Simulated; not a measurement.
# Four-centre ligand exchange

Start structure (CH4BBrF2, closed shell), relaxed at PBE0-D4/def2-TZVP:

```
atom    x (Å)    y (Å)    z (Å)
  B1  -0.5395   0.4102  -0.5208
  C2   0.9828   0.2139  -0.7581
  F3  -1.4542  -0.1775  -1.2724
  F4  -1.0093   1.2233   0.4190
  H5  -1.3344  -0.4701   2.4249
 Br6  -0.7352  -1.7434   2.2212
  H7   1.2050  -0.7855  -1.1345
  H8   1.5668   0.4037   0.1426
  H9   1.3178   0.9253  -1.5220
```

The step: CH₃BF₂ ([CH3][B]([F])[F]) + HBr → BBrF₂ ([F][B]([F])[Br]) + CH₄; bonds formed: B1–Br6, C2–H5; bonds broken: B1–C2, H5–Br6. Computed with an electronic-structure code (basis: def2-TZVPP and def2-QZVPP); correlated methods freeze the cores. Filled d shells of the heavier atoms are correlated. The def2 sets are not built for correlating such inner shells, so the correlated values are less sure here. Extrapolation: Hartree–Fock as exp(−7.88 √X), correlation as X^−2.97. Energies below are by CCSD(T) at an estimated basis limit (MP2 extrapolated from triple and quadruple zeta, plus CCSD(T) − MP2 in triple zeta).

Task: What are the electronic barrier and the energy of the step, from the start structure to the end structure? (Judge from chemistry; the value comes from the calculation.)

Result: By the calculation: Barrier 35.70 kcal/mol; step energy -11.85 kcal/mol (downhill); reverse barrier, their difference, 47.55 kcal/mol. Barrier and step energy count from the start structure, the reverse barrier from the end structure.

The saddle point: One imaginary mode of 944i cm⁻¹.
| pair | start (Å) | saddle (Å) | end (Å) |
| --- | --- | --- | --- |
| B1–Br6 | 3.49 | 2.33 | 1.90 |
| C2–H5 | 4.00 | 1.39 | 1.09 |
| B1–C2 | 1.55 | 1.72 | 3.50 |
| H5–Br6 | 1.42 | 1.74 | 3.35 |

Zero-point energy (harmonic, PBE0-D4): ZPE is 33.31 kcal/mol at the start and 33.31 kcal/mol at the saddle, so the barrier goes from 35.70 to 35.71 kcal/mol.

T1 diagnostic: at most 0.011. The end structure is not quite a true minimum (one mode of 61i cm⁻¹).

Labels in which every atom is bracketed show which atoms are joined, not bond orders.

For scale, one of the runs: CCSD(T)/def2-TZVPP, 228 basis functions, launched by `dft run in.yaml --threads 8 --pin off --events-out ev --progress --plain --max-ram 19148MiB`. Hardware: 8 CPU threads of an AMD EPYC 7R43, shared host. Wall time 120 s; peak host memory 4.3 GiB.
